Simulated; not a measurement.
[Cu(CO)4]+ (CuC4O4⁺). Charge 1, multiplicity 3. Geometry PBE0-D4/def2-SVP, that of the charge +1 singlet; atoms count from 1.

```xyz
9

Cu    0.0033    0.0006   -0.0006
C    -0.5893   -0.1526    1.9038
O    -0.9279   -0.2389    2.9683
C     1.1162    1.6462   -0.2223
O     1.7398    2.5691   -0.3440
C    -1.6039    0.1155   -1.1850
O    -2.5046    0.1784   -1.8484
C     1.0813   -1.6085   -0.4957
O     1.6849   -2.5099   -0.7760
```

At PBE0-D4/def2-TZVP a singlet of charge 1 lies 5.23 eV below the triplet at the same geometry.

Estimate the Mulliken populations from the PBE0/def2-TZVP orbitals of the program.


| atom | charge (e) | spin (α − β) | d electrons |
| --- | --- | --- | --- |
| Cu1 | 0.17 | 0.98 | 9.22 |
| C2 | 0.12 | 0.35 | – |
| O3 | 0.11 | 0.05 | – |
| C4 | 0.09 | 0.14 | – |
| O5 | 0.12 | 0.06 | – |
| C6 | 0.07 | 0.15 | – |
| O7 | 0.11 | 0.08 | – |
| C8 | 0.09 | 0.14 | – |
| O9 | 0.12 | 0.06 | – |
Mulliken values depend strongly on the basis.

Where does the spin sit?

Summed by element: Cu 0.98, C 0.78, O 0.24, of 2 unpaired in all. Largest on single atoms: Cu1 0.98, C2 0.35, C6 0.15.

And the Mayer bond orders between heavy atoms (over 0.3)?

Cu1–C2 0.82 (2.00 Å); Cu1–C4 0.69 (2.00 Å); Cu1–C6 0.72 (2.00 Å); Cu1–C8 0.69 (2.00 Å); C2–O3 2.40 (1.12 Å); C4–O5 2.43 (1.12 Å); C6–O7 2.40 (1.12 Å); C8–O9 2.43 (1.12 Å).
